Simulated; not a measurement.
Reaction (formal exchange of groups at a B–Si bond): `CB[SiH2]Cl` + `Br/C=C\Br` → `CB/C=C/Br` + `Cl[SiH2]Br`

Gas-phase electronic energies from the program, PBE0-D4/def2-TZVP geometries. CCSD(T)/CBS adds triple-zeta CCSD(T) − MP2 to the extrapolated MP2 energy (def2 sets, frozen cores). Double bonds are as drawn, so ΔE can hold a change between cis and trans. For Br outer-core shells are correlated without core-valence functions, which leaves a few kJ/mol of doubt a bond. Scalar relativity is left out up to krypton. Each species was taken in one conformer, which may not be the lowest.

`CB[SiH2]Cl`:

Z-matrix (Å, degrees):
```
C
B 1 1.551
H 1 1.091 2 116.8
H 1 1.105 2 103.4 3 116.7
H 1 1.093 2 113.8 3 -130.0
Si 2 2.014 1 120.7 3 -16.4
H 2 1.198 1 119.2 3 165.5
Cl 6 2.067 2 113.5 1 -167.0
H 6 1.489 2 111.8 1 -45.8
H 6 1.490 2 109.4 1 73.2
```

`Br/C=C\Br`:

Z-matrix (Å, degrees):
```
C
C 1 1.322
Br 1 1.864 2 125.6
H 1 1.082 2 120.5 3 180.0
Br 2 1.864 1 125.6 3 0.0
H 2 1.082 1 120.5 3 -180.0
```

`CB/C=C/Br`:

Z-matrix (Å, degrees):
```
C
B 1 1.559
H 1 1.091 2 117.2
H 1 1.097 2 109.1 3 123.4
H 1 1.097 2 109.0 3 -123.1
C 2 1.546 1 125.3 3 0.4
H 2 1.201 1 117.6 3 -179.6
C 6 1.332 2 121.0 1 -0.2
H 6 1.087 2 121.0 1 179.8
Br 8 1.876 6 124.4 2 -180.0
H 8 1.083 6 123.9 2 0.0
```

`Cl[SiH2]Br`:

```xyz
5

Cl   -0.109    1.536    1.244
Si   -0.146   -0.053   -0.037
Br    1.905   -0.642   -0.593
H    -0.863    0.350   -1.262
H    -0.787   -1.192    0.649
```

```csv
species,CCSD(T)/CBS(def2) energy (Eh)
`CB[SiH2]Cl`,-815.34006
`Br/C=C\Br`,-5223.91292
`CB/C=C/Br`,-2715.86120
`Cl[SiH2]Br`,-3323.46904
```

(1) Work out ΔE.

Largest T1 diagnostic among the species: 0.010.

Answers

(1) ΔE = (-2715.86120) + (-3323.46904) − (-815.34006) − (-5223.91292) = -0.07726 Eh = -2.10 eV.

From PBE to PBE0 (25 % exact exchange), in def2-TZVPP and without D4, ΔE moves by −0.07 eV. In def2-TZVPP, CCSD(T) changes the Hartree–Fock value by +0.20 eV (the triples alone add +0.01 eV) and MP2 changes it by +0.11 eV.

Wall times of runs on species here (5 to 11 atoms): PBE0-D4/def2-TZVPP single point (4 runs), 2.1 to 4.7 s each on 2 to 4 threads; PBE0-D4/def2-TZVP relaxation (4 runs), 13 s to 1.9 min each on 2 to 4 threads; CCSD(T)/def2-TZVPP single point (4 runs), 2.5 s to 4.4 min each on 2 to 4 threads, plus one NVIDIA H100 GPU for one of the runs; PBE0-D4/def2-TZVP vibrational analysis (3 runs), 38 s to 3 min each on 2 threads. They ran on AMD EPYC 7R13 or Arm Neoverse V1 (where recorded). Some hosts and some GPUs were shared with other jobs. The program was a development build.
